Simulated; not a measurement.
`O[Si@H](Cl)[Si@H](F)Cl` + HBr → `O[SiH](Cl)Br` + `F[SiH2]Cl` at 500 K and 1 bar (cleavage of the Si–Si bond).

Computed with an electronic-structure code on PBE0-D4/def2-TZVP structures; ΔE is electronic, products minus reactants. CBS: MP2 limit from def2 TZ/QZ plus the TZ coupled-cluster correction, frozen cores. This one scheme is used for every species. For Br outer-core shells are correlated without core-valence functions, which leaves a few kJ/mol of doubt a bond. Scalar relativity is left out up to krypton. One conformer a species, not always the lowest.

```
                 species  CCSD(T)/CBS energy (Eh)  H − E (kJ/mol)  S (J/(mol·K))
`O[Si@H](Cl)[Si@H](F)Cl`              -1674.70475           157.8          477.7
                     HBr              -2573.91920            30.5          213.7
          `O[SiH](Cl)Br`              -3398.70645           105.0          380.6
             `F[SiH2]Cl`               -849.96195            83.3          315.2
```

H − E and S are ideal-gas, rigid-rotor, harmonic terms from PBE0-D4/def2-TZVP, for one conformer and one mirror image of each species. 1 Eh = 2625.50 kJ/mol, R = 8.31446 J/(mol·K).

Question: By hand: ΔE, ΔH, ΔS and ΔG.

Answer: ΔE = (-3398.70645) + (-849.96195) − (-1674.70475) − (-2573.91920) = -0.04445 Eh = -116.7 kJ/mol. Δ(H − E) = 105.0 + 83.3 − 157.8 − 30.5 = 0.0, so ΔH = -116.7 kJ/mol. ΔS = 380.6 + 315.2 − 477.7 − 213.7 = 4.4 J/(mol·K). ΔG = -116.7 − 500 × (4.4)/1000 = -118.9 kJ/mol.

Question: By hand: the equilibrium constant, and the temperature at which ΔG would vanish if ΔH and ΔS stayed fixed.

Answer: log₁₀ K = −ΔG/(RT ln 10) = 12.4. ΔH and −TΔS have one sign here, so there is no such temperature. One of them is within its doubt of zero, so this could turn.

The number of gas molecules stays the same, so ΔS is small and ΔH decides. A doubt of 5 kJ/mol in ΔE shifts log₁₀ K by 0.5 here. Other conformers and mirror images would add mixing entropy, several J/(mol·K) or more a flexible species. Modes under 60 cm⁻¹, often nearly free rotors, make the harmonic entropy too high. These are equilibria of isolated gas molecules and say nothing of rates. Largest T1 diagnostic: 0.011 (customary marks: 0.02 for closed shells, 0.045 for open ones).

Wall times of runs on species here (2 to 9 atoms): PBE0-D4/def2-TZVP relaxation (4 runs), 2.5 to 75 s each; PBE0-D4/def2-TZVP vibrational analysis (4 runs), 3.5 s to 3 min each. They ran on 2 to 4 threads of AMD EPYC 7R13 or Arm Neoverse V2 (where recorded). Some hosts were shared with other jobs. The program was a development build.
